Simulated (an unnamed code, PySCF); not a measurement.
C$_{2}$H$_{8}$AlF$_{2}$N (SMILES CNC.[F][AlH][F]), singlet, at a GFN2-xTB geometry (such geometries of metal compounds can be far from the true shape). Base run: CASSCF(2,3)/STO-3G run with PySCF.

Here is a job for PySCF.
```python
from pyscf import gto, scf, mcscf
import numpy

mol = gto.Mole()
mol.atom = '''
    Al    0.94755760    0.50245108    0.16916649
    H     2.23339803   -0.27800800    0.02050953
    F     0.61218008    1.08413451    1.68768383
    F     0.44516543    1.34863464   -1.16751031
    C    -0.32628274   -1.79129795   -1.07479814
    N    -0.49457877   -0.97312714    0.11822183
    C    -1.83176683   -0.39484297    0.20905050
    H    -1.04070912   -2.61888376   -1.11046463
    H    -0.46281030   -1.15864994   -1.95056294
    H     0.68861541   -2.18426187   -1.09762973
    H    -0.34784778   -1.56335337    0.93563112
    H    -2.61028797   -1.16324818    0.22095338
    H    -1.98608529    0.26132120   -0.64717681
    H    -1.89828233    0.20703285    1.11494722
'''
mol.basis = 'sto-3g'
mol.verbose = 4
mol.build()

mf = scf.RHF(mol)
mf.kernel()
mc = mcscf.CASSCF(mf, 3, 2)
mc.fix_spin_(ss=0.0)
mc.kernel()
occ = numpy.linalg.eigvalsh(mc.fcisolver.make_rdm1(mc.ci, mc.ncas, mc.nelecas))[::-1]
ss = mc.fcisolver.spin_square(mc.ci, mc.ncas, mc.nelecas)[0]
print('natural occupations', occ.round(4), ' <S^2>', round(ss, 4))
```

Programs used: unnamed code, PySCF; a row that names a program was run with it.

Each row names what was changed in the base input (with any setting that the change needs).

```json
[
 {"change": "base", "ΔE vs base (mEh)": "0.000", "natural occupations": "1.98 0.02 0.00", "<S^2> of the state": "0.00"},
 {"change": "active space = 8 electrons, 9 orbitals", "ΔE vs base (mEh)": "…", "natural occupations": "…", "<S^2> of the state": "0.00"},
 {"change": "active space = 4 electrons, 6 orbitals", "ΔE vs base (mEh)": "…", "natural occupations": "…", "<S^2> of the state": "0.00"},
 {"change": "active space = 4 electrons, 3 orbitals", "ΔE vs base (mEh)": "-0.101", "natural occupations": "2.00 1.98 0.02", "<S^2> of the state": "0.00"},
 {"change": "start = MP2 natural orbitals", "ΔE vs base (mEh)": "-1.605", "natural occupations": "1.98 0.02 0.00", "<S^2> of the state": "0.00"},
 {"change": "code = unnamed", "ΔE vs base (mEh)": "-1.577", "natural occupations": "-", "<S^2> of the state": "-"},
 {"change": "fix_spin_ = off", "ΔE vs base (mEh)": "0.000", "natural occupations": "1.98 0.02 0.00", "<S^2> of the state": "0.00"},
 {"change": "active space = 6 electrons, 6 orbitals", "ΔE vs base (mEh)": "-18.932", "natural occupations": "2.00 1.98 1.98 0.02 0.01 0.00", "<S^2> of the state": "0.00"},
 {"change": "orbitals = fixed (CASCI)", "ΔE vs base (mEh)": "…", "natural occupations": "…", "<S^2> of the state": "0.00"},
 {"change": "state_average = 2 states", "ΔE vs base (mEh)": "27.468", "natural occupations": "-", "<S^2> of the state": "-"},
 {"change": "conv_tol = 1e-5", "ΔE vs base (mEh)": "0.046", "natural occupations": "1.98 0.02 0.00", "<S^2> of the state": "0.00"}
]
```

### Question
Complete the blanks.

### Answer

- active space = 8 electrons, 9 orbitals, ΔE vs base (mEh): -25.201
- active space = 8 electrons, 9 orbitals, natural occupations: 1.99 1.99 1.98 1.98 0.03 0.02 0.01 0.00 0.00
- active space = 4 electrons, 6 orbitals, ΔE vs base (mEh): -13.891
- active space = 4 electrons, 6 orbitals, natural occupations: 1.98 1.98 0.03 0.01 0.00 0.00
- orbitals = fixed (CASCI), ΔE vs base (mEh): 12.839
- orbitals = fixed (CASCI), natural occupations: 2.00 0.00 0.00

Active orbitals are taken around the Fermi level unless the row says otherwise; CASSCF can end in different local minima, and two programs can end on different orbitals. State-averaged rows give the lowest state.
